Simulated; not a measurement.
Neutral cobalt, configuration [Ar] 3d7 4s2.

Calculated with a radial shooting solver on a logarithmic mesh with Libxc functionals: non-relativistic Kohn-Sham, PBE, spin-polarised, spherical densities, point nucleus; open shells are filled with parallel spins first.

Energy parts (hartree):
| part | energy |
|---|---|
| total | -1382.47401 |
| kinetic | 1381.42132 |
| electron-nucleus | -3294.54708 |
| Hartree | 589.56503 |
| exchange-correlation | -58.91328 |

Orbitals (lengths in bohr, moments of r in powers of bohr; r(max) is where P^2 peaks):
| orbital | occ. | eigenvalue (hartree) | <1/r> | r(max) | <r^2> |
|---|---|---|---|---|---|
| 1s down | 1 | -276.1940 | 26.51 | 0.03750 | 0.004342 |
| 1s up | 1 | -276.1939 | 26.51 | 0.03750 | 0.004342 |
| 2s up | 1 | -32.46332 | 5.704 | 0.2161 | 0.07902 |
| 2s down | 1 | -32.40495 | 5.711 | 0.2160 | 0.07883 |
| 2p up | 3 | -28.17901 | 5.660 | 0.1733 | 0.06288 |
| 2p down | 3 | -28.13566 | 5.666 | 0.1732 | 0.06269 |
| 3s up | 1 | -3.72062 | 1.807 | 0.6761 | 0.7063 |
| 3s down | 1 | -3.59925 | 1.800 | 0.6769 | 0.7109 |
| 3p up | 3 | -2.44138 | 1.681 | 0.6811 | 0.7904 |
| 3p down | 3 | -2.32216 | 1.672 | 0.6823 | 0.7997 |
| 3d up | 5 | -0.35726 | 1.306 | 0.6638 | 1.450 |
| 3d down | 2 | -0.25110 | 1.262 | 0.6709 | 1.688 |
| 4s up | 1 | -0.20607 | 0.4526 | 2.315 | 9.686 |
| 4s down | 1 | -0.18687 | 0.4316 | 2.408 | 10.57 |
| 4p up | 0 | -0.05120 | 0.3047 | 3.179 | 22.34 |
| 4p down | 0 | -0.04512 | 0.2848 | 3.364 | 25.40 |

The highest occupied level is 4s down at -5.085 eV. The density falls to 0.001 e/bohr^3 at r = 4.41 bohr. Summed over all electrons, <r^2> = 37.61 bohr^2, which gives a Langevin (diamagnetic) susceptibility term of -29.8 x 10^-6 cm^3/mol.

The run behind this took 0.15 s (wall time) on one thread (processor not recorded).
